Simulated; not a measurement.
Relaxation of [GaF3]+ (intended: bonds Ga1–F2, Ga1–F3, Ga1–F4; all coordinates scaled by 0.88). Method: PBE0/def2-TZVP, unrestricted.

Input:
```yaml
crystal:
  periodic: [false, false, false]
  atoms:
    - { symbol: Ga, position_ang: [0.0, 0.0, 0.0] }
    - { symbol: F, position_ang: [-1.2983, -0.8056, 0.0142] }
    - { symbol: F, position_ang: [0.0139, 1.4165, -0.5726] }
    - { symbol: F, position_ang: [1.2844, -0.6109, 0.5584] }
basis:
  gaussian: { orbitals: def2-TZVP }
hamiltonian:
  xc: pbe0
total_charge: 1
magnetization:
  spin_polarized: true
  initial_magnetization: 1
relax:
  f_tol: 0.004
  max_steps: 150
  escape_saddle: false
```

Output:

```
[...]
the calculation of the forces begins
reference -60506.46691294 eV, -2223.5716462943 hartree; 29, 28 occupied and 112, 113 virtual orbitals, 881 factors
relax step   3: F+E_penalty+E_count = -60506.46689286 eV  Δ(F+E_penalty+E_count) = -6.617e-1 eV  max|allowed force component| = 1.177e0 eV/Å  Δτ_max = 0.0970 Å  (182 SCF iters, accepted)
these checks for a lower state are left out or cut short: starts, cluster_reference, orbital_swaps, neighbouring_geometries, increment
integrals: 0.05 GiB planned
881 factors; their error is unknown
mean field: 0.73 GiB planned
mean field evaluation 160: about -60506.4402 eV, gradient 1.7e0 eV
mean field -60506.57492405 eV, -2223.5756156292 hartree, gradient 7.8e-6 eV, S^2 0.764527; 2 other end points of the search recorded, 0 dependent functions left out
the calculation of the forces begins
reference -60506.57494463 eV, -2223.5756163855 hartree; 29, 28 occupied and 112, 113 virtual orbitals, 881 factors
relax step   4: F+E_penalty+E_count = -60506.57492405 eV  Δ(F+E_penalty+E_count) = -1.080e-1 eV  max|allowed force component| = 1.324e0 eV/Å  Δτ_max = 0.0569 Å  (230 SCF iters, accepted)
these checks for a lower state are left out or cut short: starts, cluster_reference, orbital_swaps, neighbouring_geometries, increment
integrals: 0.05 GiB planned
881 factors; their error is unknown
mean field: 0.72 GiB planned
mean field evaluation 192: about -60506.7042 eV, gradient 3.8e-6 eV
mean field -60506.70416212 eV, -2223.5803650407 hartree, gradient 3.8e-6 eV, S^2 0.765978; 0 other end points of the search recorded, 0 dependent functions left out
the calculation of the forces begins
reference -60506.70418357 eV, -2223.5803658292 hartree; 29, 28 occupied and 112, 113 virtual orbitals, 881 factors
relax step   5: F+E_penalty+E_count = -60506.70416212 eV  Δ(F+E_penalty+E_count) = -1.292e-1 eV  max|allowed force component| = 1.360e0 eV/Å  Δτ_max = 0.0896 Å  (94 SCF iters, accepted)
these checks for a lower state are left out or cut short: starts, cluster_reference, orbital_swaps, neighbouring_geometries, increment
integrals: 0.05 GiB planned
881 factors; their error is unknown
mean field: 0.72 GiB planned
mean field -60506.75909556 eV, -2223.5823838075 hartree, gradient 1.5e-5 eV, S^2 0.767019; 0 other end points of the search recorded, 0 dependent functions left out
the calculation of the forces begins
reference -60506.75911716 eV, -2223.5823846013 hartree; 29, 28 occupied and 112, 113 virtual orbitals, 881 factors
relax step   6: F+E_penalty+E_count = -60506.75909556 eV  Δ(F+E_penalty+E_count) = -5.493e-2 eV  max|allowed force component| = 2.009e0 eV/Å  Δτ_max = 0.1948 Å  (72 SCF iters, accepted)
these checks for a lower state are left out or cut short: starts, cluster_reference, orbital_swaps, neighbouring_geometries, increment
integrals: 0.05 GiB planned
881 factors; their error is unknown
mean field: 0.73 GiB planned
mean field -60507.12524172 eV, -2223.5958394307 hartree, gradient 1.3e-5 eV, S^2 0.760943; 0 other end points of the search recorded, 0 dependent functions left out
the calculation of the forces begins
reference -60507.12526341 eV, -2223.5958402278 hartree; 29, 28 occupied and 112, 113 virtual orbitals, 881 factors
relax step   7: F+E_penalty+E_count = -60507.12524172 eV  Δ(F+E_penalty+E_count) = -3.661e-1 eV  max|allowed force component| = 1.212e0 eV/Å  Δτ_max = 0.1778 Å  (55 SCF iters, accepted)
these checks for a lower state are left out or cut short: starts, cluster_reference, orbital_swaps, neighbouring_geometries, increment
integrals: 0.05 GiB planned
881 factors; their error is unknown
mean field: 0.73 GiB planned
mean field -60507.11964481 eV, -2223.5956337479 hartree, gradient 1.5e-5 eV, S^2 0.756502; 0 other end points of the search recorded, 0 dependent functions left out
the calculation of the forces begins
reference -60507.11966656 eV, -2223.5956345474 hartree; 29, 28 occupied and 112, 113 virtual orbitals, 881 factors
relax step   8: F+E_penalty+E_count = -60507.11964481 eV  Δ(F+E_penalty+E_count) = +5.597e-3 eV  max|allowed force component| = 1.313e0 eV/Å  Δτ_max = 0.1742 Å  (45 SCF iters, rejected (line search))
these checks for a lower state are left out or cut short: starts, cluster_reference, orbital_swaps, neighbouring_geometries, increment
integrals: 0.05 GiB planned
881 factors; their error is unknown
mean field: 0.73 GiB planned
mean field evaluation 224: about -60507.2412 eV, gradient 1.0e-5 eV
mean field -60507.24119513 eV, -2223.6001006399 hartree, gradient 1.0e-5 eV, S^2 0.758521; 0 other end points of the search recorded, 0 dependent functions left out
the calculation of the forces begins
reference -60507.24121674 eV, -2223.6001014342 hartree; 29, 28 occupied and 112, 113 virtual orbitals, 881 factors
relax step   9: F+E_penalty+E_count = -60507.24119513 eV  Δ(F+E_penalty+E_count) = -1.160e-1 eV  max|allowed force component| = 1.929e-1 eV/Å  Δτ_max = 0.0750 Å  (45 SCF iters, accepted)
these checks for a lower state are left out or cut short: starts, cluster_reference, orbital_swaps, neighbouring_geometries, increment
integrals: 0.05 GiB planned
881 factors; their error is unknown
mean field: 0.73 GiB planned
mean field -60507.24232640 eV, -2223.6001422132 hartree, gradient 2.1e-5 eV, S^2 0.758439; 0 other end points of the search recorded, 0 dependent functions left out
the calculation of the forces begins
reference -60507.24234803 eV, -2223.6001430083 hartree; 29, 28 occupied and 112, 113 virtual orbitals, 881 factors
relax step  10: F+E_penalty+E_count = -60507.24232640 eV  Δ(F+E_penalty+E_count) = -1.131e-3 eV  max|allowed force component| = 1.615e-2 eV/Å  Δτ_max = 0.0088 Å  (46 SCF iters, accepted)
these checks for a lower state are left out or cut short: starts, cluster_reference, orbital_swaps, neighbouring_geometries, increment
integrals: 0.05 GiB planned
881 factors; their error is unknown
mean field: 0.73 GiB planned
mean field -60507.24223053 eV, -2223.6001386901 hartree, gradient 2.3e-5 eV, S^2 0.758439; 0 other end points of the search recorded, 0 dependent functions left out
the calculation of the forces begins
reference -60507.24225217 eV, -2223.6001394853 hartree; 29, 28 occupied and 112, 113 virtual orbitals, 881 factors
relax step  11: F+E_penalty+E_count = -60507.24223053 eV  Δ(F+E_penalty+E_count) = +9.587e-5 eV  max|allowed force component| = 2.113e-2 eV/Å  Δτ_max = 0.0075 Å  (45 SCF iters, rejected (line search))
these checks for a lower state are left out or cut short: starts, cluster_reference, orbital_swaps, neighbouring_geometries, increment
integrals: 0.05 GiB planned
881 factors; their error is unknown
mean field: 0.73 GiB planned
mean field -60507.24232897 eV, -2223.6001423079 hartree, gradient 2.1e-5 eV, S^2 0.758440; 0 other end points of the search recorded, 0 dependent functions left out
the calculation of the forces begins
reference -60507.24235061 eV, -2223.6001431029 hartree; 29, 28 occupied and 112, 113 virtual orbitals, 881 factors
relax step  12: F+E_penalty+E_count = -60507.24232897 eV  Δ(F+E_penalty+E_count) = -2.577e-6 eV  max|allowed force component| = 4.481e-3 eV/Å  Δτ_max = 0.0024 Å  (36 SCF iters, accepted)
these checks for a lower state are left out or cut short: starts, cluster_reference, orbital_swaps, neighbouring_geometries, increment
integrals: 0.05 GiB planned
881 factors; their error is unknown
mean field: 0.73 GiB planned
mean field -60507.24233399 eV, -2223.6001424922 hartree, gradient 1.3e-5 eV, S^2 0.758441; 0 other end points of the search recorded, 0 dependent functions left out
the calculation of the forces begins
reference -60507.24235563 eV, -2223.6001432873 hartree; 29, 28 occupied and 112, 113 virtual orbitals, 881 factors
relax step  13: F+E_penalty+E_count = -60507.24233399 eV  Δ(F+E_penalty+E_count) = -5.016e-6 eV  max|allowed force component| = 2.945e-3 eV/Å  Δτ_max = 0.0016 Å  (36 SCF iters, accepted)
integrals: 0.05 GiB planned
881 factors; their error is unknown
mean field: 0.73 GiB planned
mean field evaluation 256: about -60506.8635 eV, gradient 8.0e0 eV
mean field -60507.24233399 eV, -2223.6001424922 hartree, gradient 1.3e-5 eV, S^2 0.758441; 3 other end points of the search recorded, 0 dependent functions left out
the calculation of the forces begins
reference -60507.24235563 eV, -2223.6001432873 hartree; 29, 28 occupied and 112, 113 virtual orbitals, 881 factors
Total energy: -60507.24235563 eV, -2223.6001432873 hartree
Atom 0 at    -0.275123    -0.171581     0.003108 Å, force     0.002086     0.002666     0.000340 eV/Å
Atom 1 at    -1.693945    -1.050542     0.018417 Å, force    -0.002945    -0.002362    -0.000183 eV/Å
Atom 2 at     0.495943     1.390295    -0.445529 Å, force     0.000317    -0.000274    -0.000056 eV/Å
Atom 3 at     1.473125    -0.168172     0.424005 Å, force     0.000542    -0.000031    -0.000101 eV/Å
Dipole moment:     0.014661     0.008329    -0.000238 e Å
```

Vibrations at the relaxed geometry, end of the output:

```
these checks for a lower state are left out or cut short: stability, starts, cluster_reference, orbital_swaps, neighbouring_geometries, increment
integrals: 0.05 GiB planned
881 factors; their error is unknown
mean field: 0.74 GiB planned
mean field -60507.24234377 eV, -2223.6001428516 hartree, gradient 1.4e-6 eV, S^2 0.758427; 0 other end points of the search recorded, 0 dependent functions left out
the calculation of the forces begins
reference -60507.24236534 eV, -2223.6001436443 hartree; 29, 28 occupied and 112, 113 virtual orbitals, 881 factors
Total energy: -60507.24237076 eV, -2223.6001438434 hartree
Atom 0 at    -0.275123    -0.171581     0.003108 Å, force     0.001377     0.002801     0.000118 eV/Å
Atom 1 at    -1.693945    -1.050542     0.018417 Å, force    -0.002577    -0.002380    -0.000089 eV/Å
Atom 2 at     0.495943     1.390295    -0.445529 Å, force     0.000438    -0.000320    -0.000009 eV/Å
Atom 3 at     1.473125    -0.168172     0.424005 Å, force     0.000762    -0.000101    -0.000020 eV/Å
Dipole moment:     0.014668     0.008319    -0.000233 e Å
Vibrations: 102.94 156.04 305.71 403.21 633.58 856.10 cm⁻¹, zero-point energy 0.152350 eV
```

Outcome: the intended bonds are there; minimum. <S²> = 0.76. Bonds are judged by distance (1.2 times the sum of covalent radii, 1.32 for bridging hydrogen, 1.5 where pieces are held stiffly; atoms across a flat four-ring of two O, N, S or halogen bridges, and doubly bridged s-block atoms, are not joined).
